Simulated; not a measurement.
Isolated molecules relaxed with PBE0-D4/def2-TZVP; ΔE leaves out vibrations. CBS: MP2 limit from def2 TZ/QZ plus the TZ coupled-cluster correction, frozen cores. DFT in def2-TZVPP. For Se outer-core shells are correlated without core-valence functions, which leaves a few kJ/mol of doubt a bond. Scalar relativity is left out up to krypton. One conformer a species, not always the lowest.

Reaction (redistribution): `[SeH][SiH]1BO1` + `[CH3][AlH][C](=N)O` → `[CH3][AlH][C](=N)[SeH]` + `O[SiH]1BO1`

```csv
level,ΔE (kJ/mol)
PBE-D4,-8.7
r2SCAN,-15.1
PBE0,-5.2
MP2/def2-TZVPP,-26.3
SCS-MP2/def2-TZVPP,-27.4
SCS-MP2/def2-QZVPP,-27.5
HF/CBS(def2),-16.2
CCSD/CBS(def2),-21.6
```

(1) What does CCSD(T)/CBS give? (Estimate.)

Largest T1 diagnostic among the species: 0.016.

Answers

(1) The program gave: -22.3 kJ/mol. The listed levels differ from it by 13.6, 7.2, 17.1, -4.0, -5.1, -5.2, 6.1, 0.7 kJ/mol.

The D4 term adds −3.3 kJ/mol with B3LYP and −1.7 kJ/mol with PBE0; it sums over pairs of atoms, weighted by their polarisabilities, and B3LYP, whose exchange is more repulsive, gets the larger term. In def2-TZVPP, CCSD(T) changes the Hartree–Fock value by −8.6 kJ/mol (the triples alone add −0.7 kJ/mol) and MP2 changes it by −11.7 kJ/mol.

B3LYP here is the variant with VWN-RPA as its local correlation; programs differ in this.

CCSD(T)/CBS has its own doubt, a few kJ/mol and more with outer-core shells, so smaller differences from it don't rank the levels.

Wall-clock times of runs on species here (7 to 11 atoms): PBE-D4/def2-TZVPP single point (4 runs), 1.2 to 2.7 s each on 2 to 4 threads; PBE0-D4/def2-TZVP vibrational analysis (2 runs), 72 s to 1.8 min each on 2 threads. They ran on various AMD EPYC, Arm Neoverse and Intel Xeon processors. The hosts were shared with other jobs. The program was a development build.
